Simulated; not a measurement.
`CC1=CC(=O)OC1=O` → `O=C1C=CC(=O)O1` + `[CH2]` (triplet) at 600 K and 1 bar (formal loss of a carbene).

Program: an electronic-structure code. Geometries: PBE0-D4/def2-TZVP. ΔE: electronic, gas phase. CCSD(T)/CBS is the MP2 limit (def2-TZVPP, def2-QZVPP) plus CCSD(T) − MP2 in def2-TZVPP, frozen cores. This one scheme is used for every species. Triplets are unrestricted, without spin–orbit coupling.

```tsv
species	CCSD(T)/CBS energy (Eh)	H − E (kJ/mol)	S (J/(mol·K))
`CC1=CC(=O)OC1=O`	-418.18662	285.4	444.2
`O=C1C=CC(=O)O1`	-378.91578	198.3	380.9
`[CH2]` (triplet)	-39.09499	66.5	220.8
```

H − E and S are ideal-gas, rigid-rotor, harmonic terms from PBE0-D4/def2-TZVP, with the whole ground term of open shells counted as degenerate. 1 Eh = 2625.50 kJ/mol, R = 8.31446 J/(mol·K).

By hand: ΔE, ΔH, ΔS and ΔG.

ΔE = (-378.91578) + (-39.09499) − (-418.18662) = 0.17585 Eh = 461.7 kJ/mol. Δ(H − E) = 198.3 + 66.5 − 285.4 = -20.6, so ΔH = 441.1 kJ/mol. ΔS = 380.9 + 220.8 − 444.2 = 157.5 J/(mol·K). ΔG = 441.1 − 600 × (157.5)/1000 = 346.6 kJ/mol.

By hand: the equilibrium constant, and the temperature at which ΔG would vanish if ΔH and ΔS stayed fixed.

log₁₀ K = −ΔG/(RT ln 10) = -30.2. ΔG = 0 at ΔH/ΔS = 2801 K, far beyond where these terms or the molecules hold.

The number of gas molecules changes by +1, which sets the sign of ΔS. A doubt of 5 kJ/mol in ΔE shifts log₁₀ K by 0.4 here. A triplet takes part, so the spin changes. These are equilibria of isolated gas molecules and say nothing of rates. Largest T1 diagnostic: 0.017 (customary marks: 0.02 for closed shells, 0.045 for open ones).

Wall-clock times of runs on species here (3 to 12 atoms): PBE0-D4/def2-TZVPP single point (3 runs), 0.5 to 3 s each on 2 to 4 threads, plus one NVIDIA H100 GPU for one of the runs; PBE0-D4/def2-TZVP vibrational analysis (3 runs), 1.9 s to 2.5 min each on 2 to 4 threads, plus one NVIDIA H100 GPU for one of the runs. They ran on AMD EPYC 7R13 or Arm Neoverse V1. The hosts and some GPUs were shared with other jobs. The program was a development build.
